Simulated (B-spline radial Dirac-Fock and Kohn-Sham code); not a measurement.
## 5d3/2 photoionisation of Md⁵⁺ near threshold

System: the Md⁵⁺ ion, [Rn] 5f10. The computed 5d3/2 threshold is 236.5 eV; without correlation, outer thresholds are uncertain by 1 to 2 eV. With an open shell the threshold is an average over the terms of the final ion.

These are calculated numbers from a radial atomic solver; the model is a relativistic central-field model (Hartree-Slater potential of the initial state, Latter tail, multipole expansion of the photon field, Dirac-Fock thresholds). Interchannel coupling and autoionising resonances are not included, so magnitudes near threshold are approximate.

| kinetic energy (eV) | σ (Mb) | β |
| --- | --- | --- |
| 1.5 | 0.395 | 0.27 |
| 2.3 | 0.389 | 0.36 |
| 3.7 | 0.379 | 0.48 |
| 5.7 | 0.364 | 0.62 |
| 9.0 | 0.342 | 0.79 |
| 14.0 | 0.305 | 0.96 |
| 21.9 | 0.265 | 1.12 |
| 34.2 | 0.217 | 1.19 |
| 53.5 | 0.164 | 1.03 |
| 83.7 | 0.119 | 0.43 |
| 130.9 | 0.0946 | -0.49 |
| 204.6 | 0.0909 | -0.91 |
| 319.9 | 0.0935 | -0.61 |

The cross section has a minimum of 0.091 Mb near 164 eV kinetic energy, a Cooper minimum, where a dipole matrix element changes sign; it needs a radial node in the bound orbital. It is largest at the lowest energy, 0.395 Mb. β ranges from -0.91 (at 204.6 eV) to 1.19.

Run: 7.8 s of CPU time on 1 thread of Neoverse-V1 (shared host), peak memory 0.44 GiB.
